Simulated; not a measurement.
Basis sets compared for Cu(SMe2)(CN) (C₃H₆CuNS). The state is a singlet with charge 0. Geometry r2SCAN-D4/def2-SVP. The program on 4 threads of Arm Neoverse V1 on a shared host; times are rough, and most runs start from earlier orbitals.

Cartesian coordinates in Å:
```
C -0.8171 1.0044 -1.2049
C 0.2820 1.0800 1.3722
C 0.8852 -3.3592 -0.2796
Cu 0.0237 -1.7685 0.0416
N 1.4499 -4.3628 -0.4906
S -0.9562 0.1622 0.4032
H 0.2156 0.9696 -1.5786
H -1.1586 2.0446 -1.1011
H -1.4782 0.4710 -1.9011
H 1.2674 1.0419 0.8874
H -0.0513 2.1208 1.4950
H 0.3375 0.5960 2.3566
```

No other spin state of charge 0 was run. Another isomer (singlet) lies 0.34 eV lower at PBE0-D4/def2-TZVP; other spin states weren't run for this one.

Binding counts from free atoms (C triplet, Cu doublet, N quartet, S triplet, H doublet) in the same basis, without a counterpoise term.

```csv
level,functions,energy (Eh),HOMO (eV),LUMO (eV),binding per atom (eV),wall time
PBE-D4/def2-SVP,135,-2210.2884,-5.59,-1.43,4.08,1.8 s
PBE0-D4/def2-SVP,135,-2210.3374,-7.05,-0.46,3.96,2.4 s
```

Q: Estimate the rows for PBE-D4/def2-TZVP (with forces), PBE0-D4/def2-TZVP.

A: 
```
                         level  functions  energy (Eh)  HOMO (eV)  LUMO (eV)  binding per atom (eV)  wall time
PBE-D4/def2-TZVP (with forces)        242   -2210.8822      -5.94      -1.87                   4.04      3.8 s
             PBE0-D4/def2-TZVP        242   -2210.9163      -7.34      -0.91                   3.93      6.5 s
```
